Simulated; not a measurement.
Reactions of ClGeH5OSi, SMILES `Cl[SiH2][O][GeH3]`.

Program: an electronic-structure code. Geometries: PBE0-D4/def2-TZVP. ΔE: electronic, gas phase. CCSD(T)/CBS adds triple-zeta CCSD(T) − MP2 to the extrapolated MP2 energy (def2 sets, frozen cores). Functionals use def2-TZVPP. For Ge outer-core shells are correlated without core-valence functions, which leaves a few kJ/mol of doubt a bond. Scalar relativity is left out up to krypton. One conformer a species, not always the lowest.

```csv
reaction,CCSD(T)/CBS(def2) (eV)
`Cl[SiH2][O][GeH3]` + `[F][Zn][CH2][SiH3]` → `[SiH3][SiH2][O][GeH3]` + `[F][Zn][CH2]Cl`,2.16
`Cl[SiH2][O][GeH3]` + `BN([SiH3])[SiH2][SiH3]` → `BN([SiH2][SiH3])[SiH2]Cl` + `[SiH3][O][GeH3]`,?
`Cl[SiH2][O][GeH3]` + `CCO[SiH3]` → `[SiH3][O][GeH3]` + `CCO[SiH2]Cl`,0.02
`Cl[SiH2][O][GeH3]` + `O[SiH2][SiH]1CO1` → `[GeH3][SiH]1CO1` + `O[SiH2]O[SiH2]Cl`,-1.19
`Cl[SiH2][O][GeH3]` + `CB(C)F` → `[SiH3][O][GeH3]` + `CB(F)CCl`,1.98
`Cl[SiH2][O][GeH3]` + `CC(Cl)C=O` → `O=C[CH](Cl)[GeH3]` + `CO[SiH2]Cl`,1.27
`Cl[SiH2][O][GeH3]` + `CC(C)=N` → `C[C](=N)[GeH3]` + `CO[SiH2]Cl`,?
`Cl[SiH2][O][GeH3]` + `[NH2][GeH2][SiH2]O` → `[NH2][GeH2][SiH2]Cl` + `O[SiH2][O][GeH3]`,-0.03
`Cl[SiH2][O][GeH3]` + `FCO[SiH2]Cl` → `Cl[SiH2][O][GeH2][Cl]` + `FCO[SiH3]`,0.29
`Cl[SiH2][O][GeH3]` + `OCCN[SiH3]` → `[SiH3]NC[SiH2]Cl` + `OC[O][GeH3]`,?
```

(1) Fill in the missing values. (Best estimate.)

Largest T1 diagnostic: 0.015, for `[F][Zn][CH2]Cl`.

Results:

(1) The calculation gave: `Cl[SiH2][O][GeH3]` + `BN([SiH3])[SiH2][SiH3]` → `BN([SiH2][SiH3])[SiH2]Cl` + `[SiH3][O][GeH3]`: +0.08 eV; `Cl[SiH2][O][GeH3]` + `CC(C)=N` → `C[C](=N)[GeH3]` + `CO[SiH2]Cl`: +1.38 eV; `Cl[SiH2][O][GeH3]` + `OCCN[SiH3]` → `[SiH3]NC[SiH2]Cl` + `OC[O][GeH3]`: +1.69 eV.

Wall times of runs on species here (6 to 15 atoms): PBE0-D4/def2-TZVPP single point (28 runs), 1.4 to 7.5 s each on 2 to 4 threads, plus one NVIDIA H100 GPU for one of the runs; PBE0-D4/def2-TZVP vibrational analysis (19 runs), 57 s to 7.6 min each on 2 to 4 threads. They ran on various AMD EPYC, Arm Neoverse and Intel Xeon processors (where recorded). Some hosts and some GPUs were shared with other jobs. The program was a development build.
